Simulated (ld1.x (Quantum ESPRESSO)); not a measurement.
**PBE ultrasoft dataset for uranium, scalar-relativistic all-electron reference.**

ld1.x (Quantum ESPRESSO) 7.5 input, shortened:

```
&input
   title='U', zed=92., rel=1, dft='PBE', iswitch=3,
   config='[Rn] 5f3 6d1 7s2 7p0'
 /
 &inputp
   pseudotype=3, tm=.true., lloc=-1, rcloc=2.84,
   nlcc=.true.,
   which_augfun='PSQ', rmatch_augfun=1.56
 /
8
6S  1  0   2.00   0.00  1.68  2.38  0.0
7S  2  0   2.00   0.00  1.68  2.38  0.0
6P  2  1   6.00   0.00  2.14  2.28  0.0
7P  3  1   0.00   0.00  2.14  2.28  0.0
6D  3  2   1.00   0.00  3.02  3.38  0.0
6D  3  2   0.00   0.15  3.02  3.38  0.0
5F  4  3   3.00   0.00  1.42  1.64  0.0
5F  4  3   0.00   0.35  1.42  1.64  0.0
 &test
   configts(1)='5f3 6s2 6p6 6d1 7s2 7p0'
 /
```

All-electron outer shells of the reference configuration (PBE, scalar-relativistic, ld1.x):

```
shell  level (eV)  outermost node (bohr)  outermost maximum (bohr)
   5p     -207.22                   0.41                      0.71
   5d      -98.98                   0.43                      0.80
   6s      -47.86                   0.78                      1.35
   6p      -23.24                   0.89                      1.61
   7s       -4.23                   1.75                      3.50
   5f       -3.34                   0.44                      1.05
   6d       -2.33                   1.07                      2.41
   7p       -1.15                   2.22                      4.97
```

Question: Is the overlap operator S = 1 + Σ q|β⟩⟨β| positive definite (Bessel basis up to 400 Ry)?

Answer: No: its lowest eigenvalue is -1772.182, in the p channel, so the generalised eigenproblem breaks down once the basis is large enough.

Question: Tests: 5f3 6s2 6p6 6d1 7s1 7p0; 5f3 6s2 6p6 6d1 7s0 7p0; 5f3 6s2 6p6 6d0 7s0 7p0; 5f2 6s2 6p6 6d0 7s0 7p0; 5f3 6s2 6p6 6d0 7s2 7p1; 5f3 6s2 6p6 6d1 7s1.5 7p0; 5f3 6s2 6p6 6d0 7s2 7p0. Which has the largest error in its energy relative to the reference configuration, and how large is it?

Answer: 5f2 6s2 6p6 6d0 7s0 7p0, with -294 meV (all-electron minus pseudo) on +69.57 eV.

The ghost test of this file was not conclusive. Its overlap operator is not positive definite in a basis up to 400 Ry (lowest eigenvalue p -1772.18), so the file is unfit for use: the generalised eigenproblem breaks down once the basis is large enough, and its test numbers describe a broken file.

Time and hardware: the calculation behind this took 3.6 s on one thread (processor not recorded).
